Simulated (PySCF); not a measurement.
Isomers of C4H8ClFSi2, one GFN2-xTB conformer each. Single-point energies are computed at PBE0/pcSseg-1 (PySCF, gas phase, no added dispersion term), electronic only.

Question: Rank them by PBE0/pcSseg-1 energy, lowest first (kcal/mol).
A. `[CH2:1]=[C:2]([F:3])[C@@H:4]1[SiH2:5][CH2:6][Si@H:7]1[Cl:8]` with C1–C2–C4–Si5 -125°
B. `[F:1][C@@H:2]([Cl:3])[CH2:4][SiH2:5][C:6]#[C:7][SiH3:8]` with F1–C2–C4–Si5 62°, C2–C4–Si5–C6 59°
C. `[CH3:1][CH2:2][Si@@H:3]([Cl:4])[C:5]#[C:6][SiH2:7][F:8]` with C1–C2–Si3–Cl4 180°
D. `[F:1][CH2:2][CH2:3][SiH2:4][C:5]#[C:6][SiH2:7][Cl:8]` with F1–C2–C3–Si4 -60°, C2–C3–Si4–C5 -61°
E. `[F:1][C@@H:2]([Cl:3])[C@H:4]1[CH:5]=[CH:6][SiH2:7][SiH2:8]1` with F1–C2–C4–C5 -64°, C2–C4–C5–C6 105°, C5–C6–Si7–Si8 8°, C6–Si7–Si8–C4 -12°, C2–C4–Si8–Si7 -105°
F. `[CH:1]#[C:2][SiH2:3][C@@H:4]([F:5])[SiH2:6][CH2:7][Cl:8]` with C2–Si3–C4–F5 170°, Si3–C4–Si6–C7 59°, C4–Si6–C7–Cl8 58°
G. `[CH2:1]=[C:2]([F:3])[C@@H:4]1[SiH2:5][CH2:6][Si@@H:7]1[Cl:8]` with C1–C2–C4–Si5 -138°
H. `[F:1][Si@@:2]1([SiH3:3])[CH:4]=[CH:5][CH2:6][C@@H:7]1[Cl:8]` with F1–Si2–C4–C5 102°, C4–C5–C6–C7 9°, C5–C6–C7–Cl8 106°, F1–Si2–C7–C6 -100°
I. `C[SiH2]C#C[Si@@](C)(F)Cl`

Answer: I (0.0), C (17.3), H (31.7), A (38.3), G (39.9), D (62.4), E (74.4), B (94.0), F (111.7).

As drawn, the lowest has an Si–F bond, which the highest lacks. Neighbours under 2.5 kcal/mol apart (C=C(F)[C@@H]1[SiH2]C[Si@H]1Cl and C=C(F)[C@@H]1[SiH2]C[Si@@H]1Cl) can change places with a better method, another conformer or zero-point energy. C=C(F)[C@@H]1[SiH2]C[Si@H]1Cl and C=C(F)[C@@H]1[SiH2]C[Si@@H]1Cl are stereoisomers, 1.6 kcal/mol apart in the conformers taken. GFN2-xTB itself gives, in the same order: 10.1, 0.0, 14.9, 32.8, 34.1, 40.4, 55.7, 69.7, 89.2. GFN2-xTB puts CC[Si@@H](Cl)C#C[SiH2]F lowest instead; measured from each level's own lowest isomer, the values differ by up to 24.3 kcal/mol (F[C@@H](Cl)C[SiH2]C#C[SiH3]: 69.7 against 94.0).

Q: Which frontier levels, dipoles and rotational constants go with these structures?

A: 
| SMILES | HOMO (eV, PBE0/pcSseg-1) | LUMO (eV) | dipole (D) | A, B, C (MHz) |
| --- | --- | --- | --- | --- |
| C[SiH2]C#C[Si@@](C)(F)Cl | -8.39 | -0.83 | 2.34 | 2004, 455.3, 424.6 |
| CC[Si@@H](Cl)C#C[SiH2]F | -8.39 | -1.38 | 0.58 | 1647, 476.9, 383.7 |
| F[Si@@]1([SiH3])C=CC[C@@H]1Cl | -7.85 | -0.98 | 1.65 | 1353, 1101, 771.0 |
| C=C(F)[C@@H]1[SiH2]C[Si@H]1Cl | -6.89 | -0.30 | 1.18 | 1650, 855.2, 683.8 |
| C=C(F)[C@@H]1[SiH2]C[Si@@H]1Cl | -6.84 | -0.24 | 2.59 | 1331, 1178, 766.9 |
| FCC[SiH2]C#C[SiH2]Cl | -8.33 | -1.06 | 1.46 | 1819, 442.6, 388.0 |
| F[C@@H](Cl)[C@H]1C=C[SiH2][SiH2]1 | -7.92 | -0.59 | 1.98 | 2267, 770.4, 700.3 |
| F[C@@H](Cl)C[SiH2]C#C[SiH3] | -8.24 | -0.75 | 2.43 | 1609, 470.3, 399.0 |
| C#C[SiH2][C@@H](F)[SiH2]CCl | -8.07 | -0.35 | 2.00 | 1227, 979.2, 627.8 |

Cost: 9 timed runs behind this (PBE0/pcSseg-1 NMR shielding; inputs of 16 atoms) took 33 to 80 s of wall time each (median 62 s), on one thread of Arm Neoverse N1 or Arm Neoverse V2. The hosts were shared with other jobs.
